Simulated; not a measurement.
Program: an electronic-structure code.

Input:

```yaml
crystal:
  periodic: [false, false, false]
  atoms:
    - { symbol: Si, position_ang: [-0.432473, 0.14167, 1.663926] }
    - { symbol: Si, position_ang: [-0.057488, -2.017701, 0.813675] }
    - { symbol: H, position_ang: [-1.891108, 0.518781, 1.537931] }
    - { symbol: H, position_ang: [-0.091652, 0.192763, 3.135238] }
    - { symbol: O, position_ang: [0.563166, 1.169852, 0.75579] }
    - { symbol: H, position_ang: [1.456776, 0.780025, -2.300746] }
    - { symbol: As, position_ang: [0.388152, 1.885966, -2.33009] }
    - { symbol: H, position_ang: [-0.873482, -3.008638, 1.602736] }
    - { symbol: H, position_ang: [-0.464902, -2.100245, -0.632926] }
    - { symbol: H, position_ang: [1.396565, -2.386715, 0.934016] }
    - { symbol: H, position_ang: [0.432643, 2.123175, 0.91064] }
    - { symbol: H, position_ang: [0.323554, 1.846549, -3.873285] }
    - { symbol: H, position_ang: [-0.749851, 0.854318, -2.216704] }
basis:
  gaussian: { orbitals: def2-SVP }
hamiltonian:
  xc: pbe
neb:
  order_check: false
  images: 5
  f_tol: 0.05
  max_iterations: 3
  final_atoms:
    - { symbol: Si, position_ang: [-0.838208, 1.51233711, 0.50942227] }
    - { symbol: Si, position_ang: [0.88183944, -2.42715848, -0.00471377] }
    - { symbol: H, position_ang: [-1.86956308, 2.4702643, 1.05734654] }
    - { symbol: H, position_ang: [-1.50415572, 0.16227813, 0.36835692] }
    - { symbol: O, position_ang: [0.52461244, 1.41402747, 1.50072971] }
    - { symbol: H, position_ang: [0.58856837, -2.09015023, -1.4404309] }
    - { symbol: As, position_ang: [-0.04486867, 2.40273818, -1.54941503] }
    - { symbol: H, position_ang: [1.20050754, -1.16603142, 0.74822602] }
    - { symbol: H, position_ang: [-0.32081567, -3.08948186, 0.60780657] }
    - { symbol: H, position_ang: [2.05316457, -3.36669499, 0.06064604] }
    - { symbol: H, position_ang: [0.39561833, 0.94519729, 2.34385007] }
    - { symbol: H, position_ang: [0.38675216, 1.00894541, -2.047177] }
  initial_path: idpp
```

Launched with:

```bash
$ dft run input.yaml --threads 4 --pin off --max-ram 5120MiB --backend cpu --events-out ev --progress --plain --runs-dir out
```

Task: Does this input run?

Result: The program refused the input.

```
Error: invalid value for `neb.final_atoms`: lists 12 atoms but crystal.atoms has 13 — the final endpoint must contain the same atoms in the same order
```

Cost: the PBE/def2-SVP path search behind this (13 atoms in its input) lasted 0.03 s of wall time on 4 threads of Arm Neoverse N1. The host was shared, so the time is rough. The program was a development build.
